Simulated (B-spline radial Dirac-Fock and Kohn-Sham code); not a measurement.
**What relativity does to the binding energies of Ac¹⁵⁺**

System: Ac¹⁵⁺, configuration 1s2 2s2 2p6 3s2 3p6 3d10 4s2 4p6 4d10 4f14 5s2 5p6 5d6.

Both columns are ΔSCF binding energies of the configuration average from a B-spline atomic structure program: non-relativistic Hartree-Fock with a point nucleus, and Dirac-Fock with a finite nucleus and the Coulomb interaction alone, averaged over the two j levels with weights 2j+1.

| shell | Hartree-Fock (eV) | Dirac-Fock (eV) | shift (eV) | shift (%) |
| --- | --- | --- | --- | --- |
| 1s | 94603.0 | 107697.3 | +13094.23 | +13.84 |
| 2s | 16638.9 | 20229.2 | +3590.27 | +21.58 |
| 2p | 16061.7 | 17293.1 | +1231.45 | +7.67 |
| 3s | 4392.4 | 5311.8 | +919.37 | +20.93 |
| 3p | 4113.1 | 4465.6 | +352.49 | +8.57 |
| 3d | 3596.9 | 3571.0 | -25.87 | -0.72 |
| 4s | 1311.9 | 1559.1 | +247.16 | +18.84 |
| 4p | 1183.6 | 1274.4 | +90.78 | +7.67 |
| 4d | 946.2 | 937.6 | -8.67 | -0.92 |
| 4f | 618.6 | 589.0 | -29.56 | -4.78 |
| 5s | 479.2 | 541.3 | +62.17 | +12.97 |
| 5p | 425.7 | 446.7 | +20.94 | +4.92 |
| 5d | 336.2 | 333.3 | -2.98 | -0.89 |

Relativity binds 1s, 2s, 2p, 3s, 3p, 4s, 4p, 5s, 5p more strongly, among those listed most of all 2s in relative terms, and 3d, 4d, 4f, 5d more weakly, because the contracted s and p shells screen the nucleus better.

Values without a named source are computed, but for edge energies of neutral atoms, which are taken from tables.
